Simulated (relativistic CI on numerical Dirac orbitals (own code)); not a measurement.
# Mc¹¹⁺: sensitivity of the levels to the model

Base calculation: Dirac-Coulomb-Breit CI, separate exchange-only KLI orbitals for each configuration, QED by a radiative potential, unscaled Slater integrals.

Configurations in the expansion (outside the closed core [Xe] 4f14 5d10): 5f¹⁴6s²6p⁶6d⁴, 5f¹⁴6s²6p⁶6d³7s, 5f¹⁴6s²6p⁶6d³6f, 5f¹⁴6s²6p⁶6d³7p, 5f¹⁴6s²6p⁵6d⁵, 5f¹⁴6s²6p⁶6d²7s7p, 5f¹⁴6s²6p⁶6d²6f7s, 5f¹⁴6s²6p⁶6d³6g, 5f¹⁴6s²6p⁶6d³5g, 5f¹⁴6s²6p⁶6d³7d, 5f¹⁴6s²6p⁶6d³8s, 5f¹⁴6s²6p⁶6d²5g7p, 5f¹⁴6s²6p⁶6d³8p, 5f¹⁴6s6p⁶6d⁵, 5f¹⁴6s²6p⁵6d⁴7s, 5f¹⁴6s²6p⁶6d²5g6f, 5f¹⁴6s²6p⁶6d³7f, 5f¹³6s²6p⁶6d⁵, 5f¹⁴6s²6p⁶6d³9s, 5f¹⁴6s²6p⁶6d²6g7p, 5f¹⁴6s²6p⁵6d⁴8s, 5f¹⁴6s²6p⁶6d²7s², 5f¹⁴6s²6p⁶6d6f7s², 5f¹⁴6s²6p⁶6d7s²7p, 5f¹⁴6s²6p⁶6d6g7s², 5f¹⁴6s²6p⁶6d5g7s², 5f¹⁴6s²6p⁶6d²6f², 5f¹⁴6s²6p⁶6d6f²7s, 5f¹⁴6s²6p⁶6d6f³, 5f¹⁴6s²6p⁶6d6f²7p, 5f¹⁴6s²6p⁶6d6f²6g, 5f¹⁴6s²6p⁶6d5g6f², 5f¹⁴6s²6p⁶6d²7p², 5f¹⁴6s²6p⁶6d7s7p², 5f¹⁴6s²6p⁶6d6f7p², 5f¹⁴6s²6p⁶6d7p³, 5f¹⁴6s²6p⁶6d6g7p², 5f¹⁴6s²6p⁶6d5g7p², 5f¹⁴6s²6p⁶6d²5g7s, 5f¹⁴6s²6p⁶6d5g6f7s, 5f¹⁴6s²6p⁶6d5g7s7p, 5f¹⁴6s²6p⁶6d5g6g7s, 5f¹⁴6s²6p⁶6d5g²7s. Double excitations out of closed p, d and f shells are left out; levels of such configurations are missing from the list, as are those of other unlisted configurations, and high levels can miss mixing partners. These lack a partner that the ground configuration has and come out too high: 5f¹⁴6s²6p⁶6d³7d, 5f¹⁴6s²6p⁶6d³8s, 5f¹⁴6s²6p⁶6d³8p, 5f¹⁴6s²6p⁵6d⁴7s, 5f¹⁴6s²6p⁶6d³7f.

The lowest level and the first level of each name with at least 55 % of one term (blank where a level has no safe partner in the second run):

```tsv
Level	Base (cm⁻¹)	Shift (cm⁻¹)
5f¹⁴6s²6p⁶6d⁴ ³P0	0.0	0.0
5f¹⁴6s²6p⁶6d⁴ ⁵D1	40685.8	+905.7
5f¹⁴6s²6p⁶6d⁴ ⁵D0	92266.1	+749.8
5f¹⁴6s²6p⁶6d⁴ ³H5	104797.5	-520.3
5f¹⁴6s²6p⁶6d⁴ ³G4	113728.6	-1200.6
5f¹⁴6s²6p⁶6d⁴ ³D1	154973.5	-457.0
5f¹⁴6s²6p⁶6d⁴ ³G5	157911.6	-608.7
5f¹⁴6s²6p⁶6d⁴ ¹S0	180853.1	-3769.2
5f¹⁴6s²6p⁶6d⁴ ¹G4	186066.9	-3269.9
5f¹⁴6s²6p⁶6d⁴ ¹D2	188624.2	-3306.9
5f¹⁴6s²6p⁶6d³7s ⁵F1	198215.2	-53.7
5f¹⁴6s²6p⁶6d³7s ⁵F3	240840.3	+740.9
5f¹⁴6s²6p⁶6d³7s ³F2	258522.2	-1294.7
5f¹⁴6s²6p⁶6d³7s ³G3	263758.1	-1627.1
```

At this charge energies of transitions that change n are usually good to better than 1 %, and those within a shell (Δn = 0) to a few per cent. Terms inside the open d or f shell come out 10 to 20 % too wide with unscaled integrals. Levels and lines within the n = 5 or 6 shells can be off by up to 10 % or somewhat more, and those that change n by about 2 %, since core polarisation is missing.

One thing was changed in a second run, which moved the levels as shown. Which?
A. only the first configuration
B. Breit term removed
C. valence Slater integrals scaled by 0.9
D. QED terms removed
E. configuration mixing switched off

C. Valence Slater integrals scaled by 0.9. Scaling acts on the splittings between terms and on the mixing, and leaves the fine structure of pure LS terms nearly alone; in jj coupling it moves the levels of one term differently.

LS names give the leading component of a level, which can be under half, so a name can repeat, a term be missing and a line seem to break the LS rules.

Timing: two timed runs behind this took 34 s of wall time each, on one thread of Arm Neoverse N1. The hosts were shared with other jobs, which can slow a run.
